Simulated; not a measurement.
Dispersion coefficients C6 (hartree bohr^6) between ground-configuration atoms and ions, from the Casimir-Polder integral (3/pi) of alpha_A(iw) alpha_B(iw). Calculated with a radial shooting solver on a logarithmic mesh with Libxc functionals: scalar-relativistic Kohn-Sham, exchange-only LDA, spin-unpolarised, spherical densities, finite nucleus; Fermi nuclear charge, rms radius of each element as measured or else 0.836 A^(1/3) + 0.57 fm. Response by self-consistent Sternheimer equations with the Hartree and adiabatic exchange-only LDA kernel, the relativistic mass of each level held fixed and spin-orbit coupling left out. For heavy and open-shell atoms this level of theory can miss by tens of per cent.

\begin{tabular}{lrrrrrrr}
C6 & Bk & Bk+ & Bk2+ & Bk3+ & Bk4+ & Bk5+ & Bk6+ \\ \hline
Bk & 2040 &  &  &  &  &  &  \\
Bk+ & 999.9 & 512.1 &  &  &  &  &  \\
Bk2+ & 338.3 & 192.4 & 90.55 &  &  &  &  \\
Bk3+ & 249.1 & 146.3 & 73.00 & 59.62 &  &  &  \\
Bk4+ & 199.1 & 119.1 & 61.40 & 50.53 & 43.03 &  &  \\
Bk5+ & 165.8 & 100.3 & 52.87 & 43.73 & 37.38 & 32.55 &  \\
Bk6+ & 141.7 & 86.40 & 46.26 & 38.41 & 32.92 & 28.72 & 25.39 \\
\end{tabular}

Static polarisabilities (bohr^3): Bk ([Rn] 5f9 7s2) 135.4, Bk+ ([Rn] 5f9 7s1) 55.41, Bk2+ ([Rn] 5f9) 13.08, Bk3+ ([Rn] 5f8) 8.371, Bk4+ ([Rn] 5f7) 6.309, Bk5+ ([Rn] 5f6) 5.085, Bk6+ ([Rn] 5f5) 4.254. The combination rule 2 Ca Cb / ((alpha_b/alpha_a) Ca + (alpha_a/alpha_b) Cb) gives 42.77 for Bk6+-Bk2+, against 46.26 from the integral.

Timing: 7 timed runs behind this took 1.2 to 6 s of wall time each (median 1.4 s), on one thread (processor not recorded).
